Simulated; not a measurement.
The cluster B4C⁺. Total charge 1; doublet. Geometry PBE0-D4/def2-SVP; atoms count from 1.

```xyz
5

B    -1.5156   -0.2064    0.3425
B     1.1570    0.0227    0.2856
B     0.8746    0.3779   -1.2448
B    -0.1395   -0.2945    1.1466
C    -0.3764    0.1003   -0.5299
```

The charge 1 doublet is spin-contaminated (final ⟨S²⟩ up to 0.92, 0.75 for a pure state). The structure comes from a short search, and lower isomers may exist.

Estimate the Mulliken populations from the PBE0/def2-TZVP orbitals of the program.


```json
{"atom": "B1", "charge (e)": "0.24", "spin (α − β)": "0.69"}
{"atom": "B2", "charge (e)": "0.20", "spin (α − β)": "-0.13"}
{"atom": "B3", "charge (e)": "0.24", "spin (α − β)": "0.69"}
{"atom": "B4", "charge (e)": "0.20", "spin (α − β)": "-0.13"}
{"atom": "C5", "charge (e)": "0.13", "spin (α − β)": "-0.13"}
```
Mulliken values and Mayer orders depend strongly on the basis.

Where does the spin sit?

Summed by element: B 1.13, C -0.13, of 1 unpaired in all. Largest on single atoms: B3 0.69, B1 0.69, B2 -0.13.

And the Mayer bond orders between bonded heavy atoms (over 0.3)?

B1–B4 1.13 (1.60 Å); B1–C5 1.24 (1.47 Å); B2–B3 1.13 (1.60 Å); B2–B4 1.12 (1.59 Å); B2–C5 0.65 (1.74 Å); B3–C5 1.24 (1.47 Å); B4–C5 0.65 (1.74 Å).
